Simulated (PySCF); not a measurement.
The same groups moved round the core (benzothiophene methyl+silyl). All species are isolated molecules in the gas phase. Strings in code marks are SMILES.

The numbers are results of B3LYP-D3(BJ)/def2-TZVP // B3LYP-D3(BJ)/def2-SVP (PySCF 2.14.0), not measurements. B3LYP has the VWN-RPA correlation part, as in Gaussian. Excitations are Tamm–Dancoff values on a coarser integration grid. The basis has no diffuse functions, so Rydberg states are missing or too high.

```
species                     T1 excitation (TDA) (eV)  HOMO–LUMO gap (eV)
--------------------------  ------------------------  ------------------
`Cc1c([SiH3])ccc2ccsc12`                        3.20                4.80
`Cc1c([SiH3])ccc2sccc12`                           …                   …
`c1c2c(c(cc1C)[SiH3])scc2`                      3.33                   …
`Cc1cc([SiH3])cc2ccsc12`                        3.36                5.06
`Cc1cc([SiH3])cc2sccc12`                        3.23                4.84
`Cc1cc2ccc([SiH3])cc2s1`                        3.30                4.95
`Cc1cc2sccc2cc1[SiH3]`                             …                5.09
`Cc1ccc([SiH3])c2ccsc12`                        3.26                4.89
```

### Question
Some entries are withheld; supply them.

### Answer

- `Cc1c([SiH3])ccc2sccc12`, T1 excitation (TDA) (eV): 3.29
- `Cc1c([SiH3])ccc2sccc12`, HOMO–LUMO gap (eV): 4.99
- `c1c2c(c(cc1C)[SiH3])scc2`, HOMO–LUMO gap (eV): 4.98
- `Cc1cc2sccc2cc1[SiH3]`, T1 excitation (TDA) (eV): 3.35
